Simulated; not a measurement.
Results of a calculation; reference values are marked as such.
All-electron atom: Rf+ in [Rn] 5f14 6d1 7s2.

Code: a radial shooting solver on a logarithmic mesh with Libxc functionals. Model: scalar-relativistic Kohn-Sham, Slater X-alpha with alpha = 0.737, spin-polarised, spherical densities, finite nucleus; open shells are filled with parallel spins first (spin-orbit coupling, left out, can overturn this in heavy ions); Fermi nuclear charge, rms radius 5.95 fm (estimated from 0.836 A^(1/3) + 0.57 fm).

Energy parts (eV):
part                   energy
total             -1047399.94
kinetic            1309736.09
electron-nucleus  -2721884.56
Hartree             381711.35
exchange            -16962.82

Orbitals (lengths in bohr, moments of r in powers of bohr; <r^-3> diverges for s and p1/2; r(90%) holds 90 % of the orbital's charge):
| orbital | occ. | eigenvalue (eV) | <r^2> | r(90%) | <r^4> | <r^-3> |
|---|---|---|---|---|---|---|
| 1s down | 1 | -157677.1 | 0.0001812 | 0.0212 | 9.870e-08 | - |
| 1s up | 1 | -157677.1 | 0.0001812 | 0.0212 | 9.870e-08 | - |
| 2s up | 1 | -31013.03 | 0.002660 | 0.0742 | 0.00001262 | - |
| 2s down | 1 | -31013.01 | 0.002660 | 0.0742 | 0.00001262 | - |
| 2p up | 3 | -24456.26 | 0.002574 | 0.0751 | 0.00001335 | 81750 |
| 2p down | 3 | -24456.25 | 0.002574 | 0.0751 | 0.00001335 | 81750 |
| 3s up | 1 | -8138.565 | 0.01713 | 0.180 | 0.0004443 | - |
| 3s down | 1 | -8138.563 | 0.01713 | 0.180 | 0.0004443 | - |
| 3p up | 3 | -6366.131 | 0.01947 | 0.194 | 0.0005933 | 20850 |
| 3p down | 3 | -6366.129 | 0.01947 | 0.194 | 0.0005933 | 20850 |
| 3d up | 5 | -5112.684 | 0.01642 | 0.183 | 0.0004680 | 2033 |
| 3d down | 5 | -5112.676 | 0.01642 | 0.183 | 0.0004680 | 2033 |
| 4s up | 1 | -2225.231 | 0.07709 | 0.373 | 0.008467 | - |
| 4s down | 1 | -2225.220 | 0.07709 | 0.373 | 0.008467 | - |
| 4p up | 3 | -1649.033 | 0.09372 | 0.414 | 0.01271 | 5847 |
| 4p down | 3 | -1649.022 | 0.09372 | 0.414 | 0.01271 | 5847 |
| 4d up | 5 | -1171.228 | 0.1010 | 0.437 | 0.01549 | 531.9 |
| 4d down | 5 | -1171.215 | 0.1010 | 0.437 | 0.01549 | 531.9 |
| 4f up | 7 | -700.4449 | 0.09368 | 0.435 | 0.01499 | 124.0 |
| 4f down | 7 | -700.4348 | 0.09368 | 0.435 | 0.01499 | 124.0 |
| 5s up | 1 | -534.1394 | 0.3073 | 0.738 | 0.1315 | - |
| 5s down | 1 | -534.1194 | 0.3073 | 0.738 | 0.1315 | - |
| 5p up | 3 | -346.2353 | 0.4022 | 0.849 | 0.2293 | 1572 |
| 5p down | 3 | -346.2193 | 0.4022 | 0.849 | 0.2293 | 1572 |
| 5d up | 5 | -178.8989 | 0.5350 | 0.995 | 0.4277 | 121.6 |
| 5d down | 5 | -178.8774 | 0.5348 | 0.995 | 0.4272 | 121.6 |
| 6s up | 1 | -86.1350 | 1.447 | 1.62 | 3.007 | - |
| 6s down | 1 | -85.8926 | 1.441 | 1.61 | 2.977 | - |
| 6p up | 3 | -42.1042 | 2.370 | 2.10 | 8.471 | 244.1 |
| 6p down | 3 | -41.5963 | 2.349 | 2.09 | 8.315 | 247.2 |
| 5f up | 7 | -26.4779 | 1.053 | 1.47 | 2.221 | 16.58 |
| 5f down | 7 | -26.3419 | 1.043 | 1.46 | 2.158 | 16.67 |
| 7s up | 1 | -12.5834 | 10.02 | 4.32 | 149.6 | - |
| 7s down | 1 | -11.7866 | 10.34 | 4.40 | 161.0 | - |
| 6d up | 1 | -9.5892 | 6.816 | 3.73 | 83.59 | 7.505 |
| 6d down | 0 | -8.7782 | 6.992 | 3.80 | 90.42 | 7.535 |

The highest occupied level is 6d up at -9.589 eV. The density falls to 0.001 e/bohr^3 at r = 4.54 bohr. Spin moment in Bohr magnetons: 1.

The run behind this needed 0.29 s (wall time) on one thread (processor not recorded).
